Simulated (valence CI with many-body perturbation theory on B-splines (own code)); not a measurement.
Fm29+ in brief

Computed by configuration interaction combined with many-body perturbation theory (CI+MBPT): three valence electrons over a frozen Dirac-Fock core [Xe] 4f14, a basis of 7 s, 7 p, 8 d, 6 f, 4 g, 1 h functions for each j, with the one-electron correlation potential Σ1, the two-electron term Σ2, the three-electron term Σ3, Breit, model QED; selected CI, second order for the rest, scaled by the run's own slope (own B-spline code, finite nucleus).

The last digits are not significant, and no measured levels were compared; by estimate large intervals hold to a few tenths of a per cent, small ones and those within an open d or f shell to about a per cent. Only levels of the ground parity were solved; by the run's estimate the other parity begins above the list, which can be wrong where configurations are misplaced.

Levels are named by their leading jj configuration (3d3/2^4 stands for four electrons in 3d with j = 3/2), which in mixed levels can hold well under half, so a name can repeat and another be missing.

Rates and lifetimes use the calculated energies. Strong lines usually hold to 10 to 20 %, long lifetimes can be off by a factor of two.

(1) What is the ground level?

(2) What is the ionisation energy?

(3) How well does LS coupling describe the low levels?

Answers

(1) (5d3/2^3) J=3/2, composition 44 % 5d3 4F + 39 % 5d3 2D + 11 % 5d3 2P, g = 0.729.

(2) 873.12 eV; NIST lists 871 ± 4 eV (theoretical).

(3) Among the lowest 19 levels the leading LS term, summed over configurations, holds 57 % on average. For single configurations the figures are 57 % in LS and 98 % in jj coupling. Terms mix most in the J = 3/2 level at 18.449 eV, where the leading one holds 39 %.

Time and hardware: the calculation behind this took 51 s of wall time on one thread of Arm Neoverse V2. The host was shared, so the time is rough.
